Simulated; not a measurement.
A set of 12 reactions (ligand exchange), with CCSD(T)/CBS values in kJ/mol:

| reaction | ΔE |
| --- | --- |
| `C[SiH2]NBCl` + `BNB` → `BN(B)[SiH2]C` + `NBCl` | 15.4 |
| `C[SiH](N)C=N` + H₂Se → `C[SiH](N)[SeH]` + `C=N` | -75.6 |
| `C[Si](C)(F)P` + NH₃ → `C[Si](C)(N)F` + PH₃ | -48.8 |
| `C[O][Ga]([NH2])[OH]` + HBr → `C[O][Ga]([OH])[Br]` + NH₃ | -92.4 |
| `[BH2][GeH]([F])[GaH2]` + `NB1CS1` → `[GaH2][NH]B1CS1` + `[BH2][GeH2][F]` | -17.5 |
| `CC(=O)O[AsH2]` + `N=CO` → `O/C=N/[AsH2]` + `CC(=O)O` | 8.8 |
| `O/C=C(\F)[TeH]` + PH₃ → `P[TeH]` + `O/C=C\F` | -62.2 |
| `[SiH3]CN[SiH3]` + `[OH][Al]([Cl])[Cl]` → `[SiH3][O][Al]([Cl])[Cl]` + `CN[SiH3]` | -120.9 |
| `[F][Hf]([F])([F])[SeH]` + CH₃SH → `C[S][Hf]([F])([F])[F]` + H₂Se | 10.9 |
| `CO/C=[N]/[GaH2]` + PH₃ → `[PH2][GaH2]` + `COC=N` | -10.4 |
| `C[SiH2]NBCl` + `OCC(F)(F)F` → `FC(F)(F)COBCl` + `C[SiH2]N` | 5.1 |
| `CC([SiH3])[AsH2]` + `CC(=O)O` → `CC(=O)O[AsH2]` + `CC[SiH3]` | 1.8 |

Gas-phase electronic energies from the program, PBE0-D4/def2-TZVP geometries. CBS: MP2 limit from def2 TZ/QZ plus the TZ coupled-cluster correction, frozen cores. This one scheme is used for every species. Double bonds are as drawn, so ΔE can hold a change between cis and trans. DFT in def2-TZVPP. B3LYP here is the variant with VWN-RPA as its local correlation; programs differ in this. Elements past krypton have def2 core potentials. For As, Br, Ga, Ge, Hf, Se, Te outer-core shells are correlated without core-valence functions, which leaves a few kJ/mol of doubt a bond. Scalar relativity is left out up to krypton. Each species was taken in one conformer, which may not be the lowest. Close contacts that the SMILES don't draw, and that count in the energies: H···Hf 2.70 Å in `C[S][Hf]([F])([F])[F]`.

**Question.** Give the mean, mean absolute and largest difference (level minus CCSD(T)/CBS, kJ/mol) for: r2SCAN-D4, B3LYP-D4, ωB97X-V, B2PLYP, PBE, r2SCAN, HF/def2-TZVPP, MP2/def2-TZVPP, SCS-MP2/def2-TZVPP, CCSD/def2-TZVPP, MP2/def2-QZVPP, SCS-MP2/def2-QZVPP, HF/CBS(def2), CCSD/CBS(def2). (Best estimate.)

**Answer.** The program gave:
| level | mean | mean absolute | largest |
| --- | --- | --- | --- |
| r2SCAN-D4 | -0.1 | 3.5 | 9.6 |
| B3LYP-D4 | 0.0 | 3.9 | -12.9 |
| ωB97X-V | -0.2 | 2.3 | -9.3 |
| B2PLYP | -1.1 | 3.8 | -12.6 |
| PBE | 2.9 | 6.9 | 22.2 |
| r2SCAN | -0.2 | 3.6 | 10.3 |
| HF/def2-TZVPP | -7.2 | 10.8 | -28.4 |
| MP2/def2-TZVPP | -0.8 | 3.1 | -8.6 |
| SCS-MP2/def2-TZVPP | -1.5 | 3.9 | -10.5 |
| CCSD/def2-TZVPP | -0.8 | 2.5 | -6.6 |
| MP2/def2-QZVPP | -0.9 | 2.5 | -6.8 |
| SCS-MP2/def2-QZVPP | -1.6 | 3.3 | -9.2 |
| HF/CBS(def2) | -7.4 | 11.3 | -30.7 |
| CCSD/CBS(def2) | -0.8 | 1.5 | -4.1 |

The largest T1 diagnostic in the set is 0.016, for `C[S][Hf]([F])([F])[F]` (customary mark 0.02).

CCSD(T)/CBS is a level of theory with its own doubt, and the functionals carry their triple-zeta basis error, so these figures describe this set and don't rank the functionals.

Wall-clock times of runs on species here (2 to 14 atoms): PBE0-D4/def2-TZVPP single point (41 runs), 0.35 to 11 s each on 2 to 4 threads, plus one NVIDIA H100 GPU for one of the runs; wB97X-V/def2-TZVPP single point (41 runs), 0.9 to 21 s each on 2 to 4 threads, plus one NVIDIA H100 GPU for one of the runs; MP2/def2-QZVPP single point (34 runs), 4.6 to 42 s each on 2 to 4 threads, plus one NVIDIA H100 GPU for 4 of the runs; PBE0-D4/def2-TZVP vibrational analysis (38 runs), 3.5 s to 9.2 min each on 2 to 4 threads, plus one NVIDIA H100 GPU for 3 of the runs. They ran on various AMD EPYC, Arm Neoverse and Intel Xeon processors (where recorded). Some hosts and some GPUs were shared, so the times are rough. The program was a development build.
